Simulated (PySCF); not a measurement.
Cl₂OTi, triplet, at a GFN2-xTB geometry (such geometries of metal compounds can be far from the true shape) (the triplet is an excited state with one unpaired electron mostly on Ti and one mostly on O; with formal Ti(IV), d⁰, the ground state is expected to be a closed-shell singlet).

Input for PySCF:
```python
from pyscf import gto, scf, dft, solvent

mol = gto.M(
    atom='''
Ti   -0.25393257    0.19354860   -0.18169691
Cl    1.67846960   -0.12938756   -1.04236339
Cl   -0.69301964   -0.62172704    1.74748449
O    -1.39576661    1.06385988   -0.99871585
''',
    basis='6-31g',
    spin=2,
    verbose=3,
)

mf = dft.UKS(mol)
mf.xc = 'b3lyp'
mf.kernel()
mf.analyze()
```

Task: Give the nuclear repulsion energy at the level B3LYP/6-31G run with PySCF.

Result: 326.3914 Eh

Task: Predict the HOMO energy from B3LYP/6-31G.

Result: -6.77 eV

Task: What is the computed total energy (B3LYP/6-31G)?

Result: -1845.0469 Eh

Task: What is the computed <S^2> (B3LYP/6-31G)?

Result: 2.006

These values belong to the state on which the SCF converged, which isn't shown to be the lowest.
